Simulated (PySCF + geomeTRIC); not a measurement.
Species: AlI₃, SMILES `[I][Al]([I])[I]` (charge 0, multiplicity 1).

Problem. Give a relaxed geometry from PBE0-D3(BJ)/def2-TZVP (PySCF + geomeTRIC).

Solution. The relaxation ends at a trigonal planar structure (atoms numbered as in the SMILES).
Bonds (Å): I1–Al2 2.450, Al2–I3 2.450, Al2–I4 2.450. Angles (°): I1–Al2–I3 120.0, I1–Al2–I4 120.0, I3–Al2–I4 120.0.
